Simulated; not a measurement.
Reactions of `C[AsH]C[SiH3]`.

Gas-phase electronic energies from the program, PBE0-D4/def2-TZVP geometries. CBS: MP2 limit from def2 TZ/QZ plus the TZ coupled-cluster correction, frozen cores. DFT in def2-TZVPP. Elements past krypton have def2 core potentials. For As, Ga, Ge, Mo, Nb outer-core shells are correlated without core-valence functions, which leaves a few kJ/mol of doubt a bond. Scalar relativity is left out up to krypton. One conformer a species, not always the lowest.

| reaction | CCSD/CBS(def2) (kcal/mol) | B2PLYP (kcal/mol) | PBE-D4 (kcal/mol) | HF/CBS(def2) (kcal/mol) | CCSD(T)/CBS(def2) (kcal/mol) |
| --- | --- | --- | --- | --- | --- |
| `C[AsH]C[SiH3]` + `[NH]=[Nb]([F])([F])[F]` → `C[N]=[Nb]([F])([F])[F]` + `[SiH3]C[AsH2]` | 5.0 | 3.6 | 3.5 | 4.2 | 5.0 |
| `C[AsH]C[SiH3]` + `[OH][Mo]([F])(=[S])([Cl])[Cl]` → `C[O][Mo]([F])(=[S])([Cl])[Cl]` + `[SiH3]C[AsH2]` | 9.1 | 7.5 | 7.7 | 8.0 | 8.6 |
| `C[AsH]C[SiH3]` + `CB(C)O` → `CB(C)O[SiH3]` + `C[AsH]C` | -20.0 | -20.4 | -16.3 | -25.1 | -19.2 |
| `C[AsH]C[SiH3]` + `[OH][Ga]([OH])[F]` → `[OH][Ga]([F])[O][SiH3]` + `C[AsH]C` | -24.1 | -24.8 | -19.9 | -30.6 | -23.2 |
| `C[AsH]C[SiH3]` + acetic acid → `CC(=O)O[SiH3]` + `C[AsH]C` | -19.5 | -20.1 | -16.2 | -23.4 | -19.0 |
| `C[AsH]C[SiH3]` + `C1[SiH2][AsH]1` → `[SiH3][As]1C[SiH2]1` + `C[AsH]C` | -9.3 | -9.3 | -11.0 | -7.8 | -9.7 |
| `C[AsH]C[SiH3]` + `NCS` → `[SiH3]NCS` + `C[AsH]C` | -11.8 | -12.9 | -10.8 | -14.5 | -11.5 |
| `C[AsH]C[SiH3]` + `[OH][Ge][O][SiH3]` → `[SiH3][O][Ge][O][SiH3]` + `C[AsH]C` | -23.9 | -24.3 | -20.1 | -29.2 | -23.2 |

Largest T1 diagnostic: 0.024, for `C[O][Mo]([F])(=[S])([Cl])[Cl]`.

Wall-clock times of runs on species here (6 to 14 atoms): PBE0-D4/def2-TZVPP single point (19 runs), 1.1 to 8 s each on 2 to 8 threads, plus one NVIDIA H100 GPU for 2 of the runs; PBE0-D4/def2-TZVP vibrational analysis (17 runs), 43 s to 5.7 min each on 2 to 8 threads, plus one NVIDIA H100 GPU for 2 of the runs. They ran on various AMD EPYC, Arm Neoverse and Intel Xeon processors (where recorded). Some hosts and some GPUs were shared, so the times are rough. The program was a development build.
